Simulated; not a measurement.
Values are calculated unless marked as measured or tabulated.
The chromium ion Cr4+, configuration [Ne] 3s2 3p5.75 3d2.25 (fractional occupations, a model configuration). Code: a radial shooting solver on a logarithmic mesh with Libxc functionals. Model: scalar-relativistic Kohn-Sham, PBEsol, spin-polarised, spherical densities, finite nucleus; open shells are filled with parallel spins first; Fermi nuclear charge, rms radius 3.6452 fm.

Local quantities along the radius. ELF = 1/(1 + alpha^2) is the electron localisation function; alpha = (tau - tau_W)/tau_unif compares the Pauli kinetic energy density with that of the uniform gas (summed over spins); -r V(r) is the screened charge that the Kohn-Sham potential of spin up presents (atomic units). tau is taken from the large components.

r (bohr),ELF,alpha,-r V(r)
0.003362,1.000,0.01584,23.75
0.004274,1.000,0.01656,23.67
0.005434,1.000,0.01766,23.57
0.006853,1.000,0.01923,23.46
0.008711,1.000,0.02161,23.30
0.01107,0.999,0.02516,23.11
0.01397,0.999,0.03041,22.87
0.01775,0.998,0.03907,22.57
0.02257,0.997,0.05376,22.19
0.02869,0.994,0.08058,21.73
0.03618,0.983,0.1313,21.19
0.046,0.944,0.2433,20.53
0.05848,0.802,0.4967,19.75
0.07375,0.505,0.9896,18.88
0.09375,0.288,1.571,17.84
0.1192,0.324,1.443,16.70
0.1503,0.564,0.8797,15.53
0.1911,0.779,0.5325,14.21
0.2429,0.838,0.4403,12.84
0.3063,0.730,0.6079,11.51
0.3894,0.292,1.556,10.14
0.495,0.156,2.323,8.839
0.6243,0.507,0.9852,7.755
0.7936,0.800,0.4995,6.692
1.009,0.811,0.4833,5.822
1.272,0.669,0.7036,5.219
1.617,0.323,1.448,4.776
2.056,0.061,3.932,4.497
2.593,0.006,12.39,4.388
3.297,0.000,50.35,4.245

On this mesh the ELF has minima near r = 0.11, 0.50 bohr, which separate the shells, and maxima near 0.24 (0.84), 0.89 (0.82).

Run time: the calculation behind this needed 0.11 s on one thread (processor not recorded).
